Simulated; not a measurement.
Q: Isoelectronic series with 23 electrons, each ion in its NIST ground configuration. All-electron calculation, scalar-relativistic Kohn-Sham, BLYP, spin-polarised, spherical densities, point nucleus; open shells are filled with parallel spins first (spin-orbit coupling, left out, can overturn this in heavy ions). Program: a radial shooting solver on a logarithmic mesh with Libxc functionals. Total energies (hartree) and mean radii <r> (bohr) (* marks an orbital that is empty in some or all of the ions):

| ion | configuration | E (hartree) | 3d down* | 4s up* | 3d up | 3p down | 3p up |
|---|---|---|---|---|---|---|---|
| V | [Ar] 3d3 4s2 | -949.35026 | 1.558 | 3.290 | 1.415 | 1.021 | 1.016 |
| Fe3+ | [Ar] 3d5 | -1270.83977 | 1.027 | 2.229 | 0.9777 | 0.8512 | 0.8427 |
| Cu6+ | [Ar] 3d5 | -1643.81015 | 0.7406 | 1.666 | 0.7229 | 0.7058 | 0.6991 |
| Ge9+ | [Ar] 3d5 | -2068.28863 | 0.5945 | 1.349 | 0.5848 | 0.6012 | 0.5962 |
| Br12+ | [Ar] 3d5 | -2544.69976 | 0.5007 | 1.139 | 0.4944 | 0.5232 | 0.5194 |
| Sr15+ | [Ar] 3d5 | -3073.60729 | 0.4340 | 0.9872 | 0.4295 | 0.4631 | 0.4600 |
| Nb18+ | [Ar] 3d5 | -3655.67784 | 0.3836 | 0.8719 | 0.3803 | 0.4152 | 0.4127 |
| Ag24+ | [Ar] 3d5 | -4982.44688 | 0.3121 | 0.7066 | 0.3100 | 0.3437 | 0.3420 |
| Sn27+ | [Ar] 3d5 | -5728.95543 | 0.2856 | 0.6450 | 0.2839 | 0.3163 | 0.3149 |
| I30+ | [Ar] 3d5 | -6532.25765 | 0.2633 | 0.5930 | 0.2619 | 0.2928 | 0.2916 |
| Ba33+ | [Ar] 3d5 | -7393.5268 | 0.2443 | 0.5484 | 0.2431 | 0.2724 | 0.2714 |
| Pr36+ | [Ar] 3d5 | -8314.0603 | 0.2278 | 0.5096 | 0.2268 | 0.2546 | 0.2537 |
| Sm39+ | [Ar] 3d5 | -9295.2926 | 0.2134 | 0.4756 | 0.2125 | 0.2389 | 0.2381 |
| Tb42+ | [Ar] 3d5 | -10338.8103 | 0.2007 | 0.4455 | 0.1999 | 0.2249 | 0.2242 |
| Er45+ | [Ar] 3d5 | -11446.3701 | 0.1894 | 0.4186 | 0.1887 | 0.2123 | 0.2117 |
| Lu48+ | [Ar] 3d5 | -12619.9213 | 0.1792 | 0.3945 | 0.1786 | 0.2010 | 0.2005 |
| W51+ | [Ar] 3d5 | -13861.6313 | 0.1701 | 0.3726 | 0.1695 | 0.1907 | 0.1902 |
| Ir54+ | [Ar] 3d5 | -15173.9182 | 0.1618 | 0.3527 | 0.1613 | 0.1814 | 0.1809 |
| Hg57+ | [Ar] 3d5 | -16559.4901 | 0.1543 | 0.3344 | 0.1539 | 0.1728 | 0.1724 |
| Bi60+ | [Ar] 3d5 | -18021.3931 | 0.1474 | 0.3177 | 0.1470 | 0.1650 | 0.1646 |
| Rn63+ | [Ar] 3d5 | -19563.0722 | 0.1411 | 0.3022 | 0.1407 | 0.1577 | 0.1574 |
| Ac66+ | [Ar] 3d5 | -21188.4478 | 0.1353 | 0.2878 | 0.1349 | 0.1510 | 0.1507 |
| U69+ | [Ar] 3d5 | -22902.0137 | 0.1299 | 0.2743 | 0.1296 | 0.1447 | 0.1444 |

Estimate the row of Ru21+ ([Ar] 3d5).

A: E (hartree) -4291.67247; 3d down* 0.3441; 4s up* 0.7807; 3d up 0.3415; 3p down 0.3761; 3p up 0.3741.

Run times: 24 timed runs behind this took 0.11 to 0.12 s of wall time each (median 0.11 s), on one thread (processor not recorded).
